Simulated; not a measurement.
Total energies of the cluster B₈C₂ (the lowest singlet isomer of a short search) from the program at PBE0-D4/def2-TZVPD, gas phase (1 Eh = 27.2114 eV = 2625.5 kJ/mol). The reference geometry is relaxed at PBE0-D4/def2-SVP.

Cartesian coordinates in Å:
```
B 0.8509 -1.6461 -0.9362
B -0.9453 1.7961 1.2431
B -0.5099 0.7056 2.3044
B 0.1573 -0.6513 1.9862
B 0.3137 -0.3242 -2.1082
B 0.5427 -1.2441 0.6136
B -0.2205 0.3664 0.6233
B -0.3211 0.8731 -1.2133
C 0.9163 -1.5596 -2.3364
C -0.7840 1.6842 -0.1766
```

```
                state                      geometry  energy (Eh)
     charge 0 singlet                     reference   -274.50178
    charge -1 doublet                     reference   -274.58915
    charge -1 doublet  relaxed at PBE0-D4/def2-SVPD   -274.59153
free B atom (doublet)                             –    -24.61833
free C atom (triplet)                             –    -37.80543
```

Work out the vertical electron affinity, to the doublet.

E(charge 0 singlet) − E(charge -1 doublet) = -274.50178 − (-274.58915) = 0.08737 Eh = 2.38 eV.

How much does the charge -1 doublet relax, and what is the adiabatic electron affinity?

Relaxation: -274.58915 − (-274.59153) = 0.00238 Eh = 0.06 eV. Adiabatic electron affinity: 0.08975 Eh = 2.44 eV, without zero-point energy. 

What is the binding energy per atom against free atoms?

Atoms: 8 × (-24.61833) + 2 × (-37.80543) = -272.55750 Eh. Binding: -272.55750 − (-274.50178) = 1.94428 Eh = 52.91 eV, or 5.29 eV for each of 10 atoms (no zero-point energy, no counterpoise term).

The restricted singlet is unstable towards broken spin symmetry in Hartree–Fock (as tested in another run); at PBE0-D4/def2-TZVPD this wasn't settled. 

The structure comes from a short search, and lower isomers may exist.

Time and hardware: 3 timed runs behind this (PBE0-D4/def2-TZVPD single point; inputs of 10 atoms) needed 9 to 29 s of wall time each, on 4 threads of Arm Neoverse V1. Launch command: `dft run in.yaml --threads 4 --pin off --events-out ev --progress --plain --max-ram 4787MiB`. The hosts were shared, and the program was a development build.
